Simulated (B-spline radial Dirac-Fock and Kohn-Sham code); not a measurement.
# Kohn-Sham estimates against Dirac-Fock for the levels of At²⁰⁺

System: At²⁰⁺ in the configuration 1s2 2s2 2p6 3s2 3p6 3d10 4s2 4p6 4d10 4f14 5s2 5p3.

The density-functional columns are spherical, spin-unpolarised Dirac-Kohn-Sham results without Breit or QED terms: −ε is minus the orbital energy of the initial state and ΔSCF the difference of two total energies. The reference in the last column comes from Dirac-Fock ΔSCF + Breit + QED. All numbers are from a radial B-spline solver, in eV; a selection of levels is shown. The Kohn-Sham columns are given as differences from the reference. For the 1s level of heavy atoms much of the gap between ΔSCF and the reference is the Breit and QED part, -558.8 eV here; for other levels the error of the functional can be larger.

```
level  LDA −ε − DF  LDA ΔSCF − DF  Dirac-Fock
   1s       -140.4         +550.0     96214.1
   2s       -188.3          -49.0     17976.9
2p1/2       -126.4          +51.7     17266.9
2p3/2       -153.7           -7.1     14696.1
   3s       -112.9          -64.1      4797.3
3p1/2        -90.8          -38.7      4478.9
3p3/2        -91.4          -44.5      3892.9
3d3/2        -67.9          -13.2      3382.2
3d5/2        -70.1          -17.2      3260.8
   4s        -66.5          -40.0      1510.1
4p3/2        -55.9          -30.9      1220.4
4d3/2        -41.9          -16.9       992.9
4d5/2        -41.9          -17.3       964.9
4f5/2        -23.6           +1.2       667.4
4f7/2        -24.0           +0.6       660.9
   5s        -12.3           +3.1       612.6
   5p        -10.7           +3.6       533.2
```

Values without a named source are computed, but for edge energies of neutral atoms, which are taken from tables.
